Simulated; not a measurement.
Input file for `BC1O[AsH][SiH2]1`:

```yaml
crystal:
  periodic: [false, false, false]
  atoms:
    - {symbol: B, position_ang: [-1.382777, 0.643471, 0.029699]}
    - {symbol: C, position_ang: [-0.710358, -0.700202, 0.060743]}
    - {symbol: O, position_ang: [-0.165321, -1.281728, 1.237009]}
    - {symbol: As, position_ang: [1.648426, -1.073336, 1.180309]}
    - {symbol: Si, position_ang: [0.915426, 0.073685, -0.774636]}
    - {symbol: H, position_ang: [-1.889503, 0.964320, -1.010202]}
    - {symbol: H, position_ang: [-1.295309, 1.419856, 0.935349]}
    - {symbol: H, position_ang: [-1.036182, -1.468531, -0.649361]}
    - {symbol: H, position_ang: [1.700695, 0.272911, 1.921164]}
    - {symbol: H, position_ang: [1.217835, -0.459390, -2.125963]}
    - {symbol: H, position_ang: [1.062465, 1.552044, -0.783412]}
basis:
  gaussian: {orbitals: def2-TZVPP}
correlation: {method: ccsd_t}
```

```sh
$ dft run in.yaml --threads 4 --pin off --events-out ev --progress --plain --max-ram 10444MiB
```

Log, shortened:

```
Functional definition: HF
1604 factors; integrals over basis functions are off by at most 1.3e-3 eV
mean field evaluation 1: about -72488.2186 eV, gradient 3.7e1 eV
mean field evaluation 2: about -72488.5876 eV, gradient 3.7e1 eV
mean field evaluation 4: about -72492.4318 eV, gradient 5.5e0 eV
mean field evaluation 8: about -72492.5465 eV, gradient 3.9e-1 eV
mean field evaluation 16: about -72492.5478 eV, gradient 1.2e-6 eV
mean field -72492.54779786 eV, -2664.0519943578 hartree, gradient 1.2e-6 eV, S^2 0.000000; 0 other end points of the search recorded, 0 dependent functions left out
17 core orbitals not correlated: weight in the atoms' cores, before any rotation towards them, 1.000 or more for the frozen orbitals, at most 0.000 for the correlated occupied ones
reference -72492.54779786 eV, -2664.0519943578 hartree; 19, 19 occupied and 231, 231 virtual orbitals, 1604 factors
second order -24.36934071 eV of doubles, -0.00000000 eV of singles
cycle   1  -24.56380922 eV  change   -1.9e-1 eV  update   1.3e-1
cycle   2  -25.29928679 eV  change   -7.4e-1 eV  update   4.1e-2
cycle   3  -25.46383001 eV  change   -1.6e-1 eV  update   2.3e-2
cycle   4  -25.44675822 eV  change    1.7e-2 eV  update   6.6e-3
cycle   5  -25.44326109 eV  change    3.5e-3 eV  update   3.5e-3
cycle   6  -25.44463001 eV  change   -1.4e-3 eV  update   1.2e-3
cycle   7  -25.44394939 eV  change    6.8e-4 eV  update   5.7e-4
cycle   8  -25.44394108 eV  change    8.3e-6 eV  update   2.0e-4
cycle   9  -25.44410770 eV  change   -1.7e-4 eV  update   8.8e-5
cycle  10  -25.44408752 eV  change    2.0e-5 eV  update   3.9e-5
perturbative correction -1.10345042 eV, -0.0405510548 hartree
Total energy: -72519.09533580 eV, -2665.0275983824 hartree
```

Run time 2.1 min (4 threads of an INTEL XEON PLATINUM 8581C on a shared host); peak host memory 6.7 GiB.

MP2 recovers 91.8 % of the CCSD(T) correlation energy and the triples give 4.2 %; T1 = 0.0142.

Hardware used for the timed run behind this: 4 threads of Intel Xeon Platinum 8581C. The machine was shared, and the program was a development build.
